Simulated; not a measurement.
At3+, configuration [Hg] 6p1 7p1 (not the ground configuration). Calculated with a radial shooting solver on a logarithmic mesh with Libxc functionals: Dirac Kohn-Sham, exchange-only PBE, spin-unpolarised, spherical densities, finite nucleus; open shells fill j = l - 1/2 first; Fermi nuclear charge, rms radius 5.5391 fm.

Radial electron density D(r) = 4 pi r^2 rho(r):

```
   r/bohr * D(r) (the largest magnitude, 159, reaches the edge; | marks zero)
0.0005901 | *
0.0008127 |   *
 0.001119 |     *
 0.001541 |        *
 0.002122 |             *
 0.002923 |                   *
 0.003993 |                           *
 0.005499 |                                   *
 0.007573 |                                         *
  0.01043 |                                           *
  0.01436 |                                        *
  0.01978 |                                      *
  0.02724 |                                         *
  0.03751 |                                                   *
  0.05165 |                                                      *
  0.07113 |                                              *
  0.09718 |                                             *
   0.1338 |                                                    *
   0.1843 |                                      *
   0.2538 |                              *
   0.3495 |                                   *
   0.4813 |                     *
   0.6629 |          *
   0.9128 |        *
    1.257 |    *
    1.731 | *
    2.384 |*
    3.257 *
    4.485 *
    6.177 *
    8.506 *
```

D(r) has 4 maxima, at r = 0.0102, 0.0473, 0.131, 0.333 bohr, and minima at 0.0203, 0.0835, 0.236 bohr, inside which lie 2.05, 10.99, 30.08 electrons.

Time and hardware: the run behind this took 0.2 s (wall time) on one thread (processor not recorded).
